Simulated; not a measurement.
One change: `C=C[SiH](O)I` becomes `C=C[Si@@H](O)[Si@@H](O)F`.

PBE0-D4/def2-TZVP geometries, multiplicity 1. Each molecule was computed in one conformer, which needn't be the lowest.

Elements past krypton have def2 core potentials.

```tsv
property	`C=C[SiH](O)I`
size of the dipole moment (PBE/def2-TZVPP) / D	1.83
HOMO energy (PBE/def2-TZVPP) / eV	-6.41
HOMO–LUMO gap (PBE0/def2-TZVPP) / eV	6.55
LUMO energy (PBE0/def2-TZVPP) / eV	-0.99
LUMO energy (ωB97M-V/def2-TZVPP) / eV	1.05
HOMO energy (B3LYP/def2-TZVPP) / eV	-7.29
```

Give the same properties after the change, and the shifts. (Estimate.)

The calculation gave: 
```json
{"property": "size of the dipole moment (PBE/def2-TZVPP) / D", "`C=C[Si@@H](O)[Si@@H](O)F`": "1.12", "shift": "-0.71"}
{"property": "HOMO energy (PBE/def2-TZVPP) / eV", "`C=C[Si@@H](O)[Si@@H](O)F`": "-6.26", "shift": "0.15"}
{"property": "HOMO–LUMO gap (PBE0/def2-TZVPP) / eV", "`C=C[Si@@H](O)[Si@@H](O)F`": "6.71", "shift": "0.16"}
{"property": "LUMO energy (PBE0/def2-TZVPP) / eV", "`C=C[Si@@H](O)[Si@@H](O)F`": "-0.72", "shift": "0.27"}
{"property": "LUMO energy (ωB97M-V/def2-TZVPP) / eV", "`C=C[Si@@H](O)[Si@@H](O)F`": "1.13", "shift": "0.08"}
{"property": "HOMO energy (B3LYP/def2-TZVPP) / eV", "`C=C[Si@@H](O)[Si@@H](O)F`": "-7.25", "shift": "0.04"}
```

With PBE0 the HOMO rises by 0.11 eV and the LUMO rises by 0.27 eV, so the gap widens by about 0.16 eV. PBE moves the HOMO by 0.15 eV and ωB97M-V by 0.17 eV. Dipoles are sizes alone; their direction can turn.

B3LYP here is the variant with VWN-RPA as its local correlation; programs differ in this.

Spin–orbit coupling is left out; it splits and shifts lone-pair levels of the heavy atoms by tenths of an eV.

Positive LUMOs are unbound, so they and the gaps depend on the basis.

Wall-clock times of runs on species here (10 to 14 atoms): PBE0-D4/def2-TZVPP single point (2 runs), 2.6 to 3 s each on 2 to 4 threads, plus one NVIDIA H100 GPU for one of the runs; PBE0-D4/def2-TZVP vibrational analysis, 2.5 min on 4 threads. They ran on AMD EPYC 7R13 or Arm Neoverse V2. The hosts and some GPUs were shared with other jobs. The program was a development build.
